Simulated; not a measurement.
`C=[C]([GaH2])[GaH][F]` + `C[SeH]` → `C[Se][GaH][F]` + `C=[CH][GaH2]` at 500 K and 1 bar (ligand exchange at a Ga–C bond).

Program: an electronic-structure code. Geometries: PBE0-D4/def2-TZVP. ΔE: electronic, gas phase. CCSD(T)/CBS is the MP2 limit (def2-TZVPP, def2-QZVPP) plus CCSD(T) − MP2 in def2-TZVPP, frozen cores. For Ga, Se outer-core shells are correlated without core-valence functions, which leaves a few kJ/mol of doubt a bond. Scalar relativity is left out up to krypton. Each species was taken in one conformer, which may not be the lowest.

| species | CCSD(T)/CBS energy (Eh) | H − E (kJ/mol) | S (J/(mol·K)) |
| --- | --- | --- | --- |
| `C=[C]([GaH2])[GaH][F]` | -4026.78419 | 194.7 | 461.0 |
| `C[SeH]` | -2441.15625 | 142.1 | 299.3 |
| `C[Se][GaH][F]` | -4464.97288 | 166.2 | 414.0 |
| `C=[CH][GaH2]` | -2003.00582 | 178.3 | 344.1 |

H − E and S are ideal-gas, rigid-rotor, harmonic terms from PBE0-D4/def2-TZVP, for one conformer and one mirror image of each species. 1 Eh = 2625.50 kJ/mol, R = 8.31446 J/(mol·K).

**Question.** By hand: ΔE, ΔH, ΔS and ΔG.

**Answer.** ΔE = (-4464.97288) + (-2003.00582) − (-4026.78419) − (-2441.15625) = -0.03826 Eh = -100.5 kJ/mol. Δ(H − E) = 166.2 + 178.3 − 194.7 − 142.1 = 7.7, so ΔH = -92.8 kJ/mol. ΔS = 414.0 + 344.1 − 461.0 − 299.3 = -2.2 J/(mol·K). ΔG = -92.8 − 500 × (-2.2)/1000 = -91.7 kJ/mol.

**Question.** By hand: the equilibrium constant, and the temperature at which ΔG would vanish if ΔH and ΔS stayed fixed.

**Answer.** log₁₀ K = −ΔG/(RT ln 10) = 9.6. ΔG = 0 at ΔH/ΔS = 42182 K, far beyond where these terms or the molecules hold.

The number of gas molecules stays the same, so ΔS is small and ΔH decides. A doubt of 5 kJ/mol in ΔE shifts log₁₀ K by 0.5 here. Other conformers and mirror images would add mixing entropy, several J/(mol·K) or more a flexible species. Modes under 60 cm⁻¹, often nearly free rotors, make the harmonic entropy too high. These are equilibria of isolated gas molecules and say nothing of rates. Largest T1 diagnostic: 0.014 (customary marks: 0.02 for closed shells, 0.045 for open ones).

Wall-clock times of runs on species here (6 to 10 atoms): PBE0-D4/def2-TZVPP single point (4 runs), 1.4 to 6.5 s each on 2 to 4 threads; MP2/def2-QZVPP single point (4 runs), 9 to 21 s each on 2 to 4 threads, plus one NVIDIA H100 GPU for one of the runs; CCSD(T)/def2-TZVPP single point (4 runs), 6 s to 2.9 min each on 2 to 4 threads, plus one NVIDIA H100 GPU for one of the runs; PBE0-D4/def2-TZVP vibrational analysis (4 runs), 43 s to 2.2 min each on 2 to 4 threads, plus one NVIDIA H100 GPU for one of the runs. They ran on AMD EPYC 7R13 or Arm Neoverse V2 (where recorded). Some hosts and some GPUs were shared, so the times are rough. The program was a development build.
